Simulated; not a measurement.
Molecule: sum formula AlOCl$_{2}$H, charge 0, multiplicity 1. SMILES: [Cl][Al]([Cl])[OH]

Atoms: O1, Al2, Cl3, Cl4, H5. Bonds: O1-Al2, O1-H5, Al2-Cl3, Al2-Cl4.

Optimised bond lengths (Å) and angles (degrees) at several levels: HF/def2-TZVP with the program; PBE/def2-TZVP with the program; r2SCAN/def2-TZVP with the program; B3LYP-D3(BJ)/def2-TZVP with the program; PBE0/def2-TZVP with the program; wB97X-V/def2-TZVP with the program; MP2/def2-TZVP with the program.

```tsv
coordinate	HF/def2-TZVP	PBE/def2-TZVP	r2SCAN/def2-TZVP	B3LYP-D3(BJ)/def2-TZVP	PBE0/def2-TZVP	wB97X-V/def2-TZVP	MP2/def2-TZVP
O1-Al2	1.657	1.697	1.680	1.681	1.677	1.680	1.685
O1-H5	0.938	0.968	0.959	0.959	0.956	0.958	0.961
Al2-Cl3	2.083	2.096	2.082	2.088	2.081	2.080	2.086
Al2-Cl4	2.074	2.085	2.072	2.078	2.071	2.070	2.076
Al2-O1-H5	128.7	120.4	123.0	123.6	123.0	124.0	122.6
O1-Al2-Cl3	121.1	121.8	121.7	121.6	121.5	121.5	121.9
O1-Al2-Cl4	119.0	118.0	118.1	118.4	118.4	118.6	118.3
Cl3-Al2-Cl4	119.9	120.2	120.2	120.0	120.0	119.9	119.8
```
